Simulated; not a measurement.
Values are calculated unless marked as measured or tabulated.
Tb3+, 62 electrons, occupied as [Xe] 4f8.

Level of theory: scalar-relativistic Kohn-Sham, PBE, spin-polarised, spherical densities, finite nucleus; open shells are filled with parallel spins first (spin-orbit coupling, left out, can overturn this in heavy ions); Fermi nuclear charge, rms radius 5.06 fm (a radial shooting solver on a logarithmic mesh with Libxc functionals).

Energy parts (hartree):
part                       energy
total                 -11706.6974
kinetic                12598.1154
electron-nucleus      -28536.5431
Hartree                 4486.8882
exchange-correlation    -255.1580

Orbitals (lengths in bohr, moments of r in powers of bohr):
orbital,occ.,eigenvalue (hartree),<r>,<r^4>
1s up,1,-1906.667,0.02151,1.063e-06
1s down,1,-1906.667,0.02151,1.063e-06
2s up,1,-317.0490,0.09151,0.0001682
2s down,1,-317.0473,0.09150,0.0001682
2p up,3,-281.8776,0.08089,0.0001262
2p down,3,-281.8764,0.08089,0.0001261
3s up,1,-71.28816,0.2395,0.006476
3s down,1,-71.20112,0.2393,0.006454
3p up,3,-60.43883,0.2382,0.006802
3p down,3,-60.35215,0.2380,0.006775
3d up,5,-46.28639,0.2167,0.005409
3d down,5,-46.22011,0.2164,0.005377
4s up,1,-15.14580,0.5410,0.1585
4s down,1,-14.94832,0.5410,0.1587
4p up,3,-11.56886,0.5728,0.2080
4p down,3,-11.37328,0.5730,0.2086
4d up,5,-6.65643,0.6214,0.3258
4d down,5,-6.46332,0.6224,0.3299
5s up,1,-2.84993,1.291,5.136
5s down,1,-2.75255,1.310,5.450
5p up,3,-1.96764,1.492,9.579
5p down,3,-1.89623,1.519,10.33
4f up,7,-1.32347,0.8170,1.878
4f down,1,-1.15099,0.8506,2.453
5d up,0,-0.92413,2.115,43.07
5d down,0,-0.89240,2.173,47.87
6s up,0,-0.84489,3.047,149.7
6s down,0,-0.82906,3.088,158.2

The highest occupied level is 4f down at -31.320 eV. For comparison, the ionisation energy in NIST's Atomic Spectra Database is 39.33 eV (semi-empirical). In exact Kohn-Sham theory the highest level is minus the ionisation energy, but local and semilocal functionals leave it too shallow, through self-interaction and a potential that decays too fast; potentials with the right tail come closer. Summed over all electrons, <r^2> = 34.66 bohr^2, which gives a Langevin (diamagnetic) susceptibility term of -27.4 x 10^-6 cm^3/mol. The density falls to 0.001 e/bohr^3 at r = 3.22 bohr. Spin moment in Bohr magnetons: 6. The spin density at the nucleus is 1.39 e/bohr^3 (1s 0.01, 2s -0.94, 3s -15.78, 4s 2.81, 5s 15.29).

Timing: the calculation behind this took 0.38 s of wall time on one thread (processor not recorded).
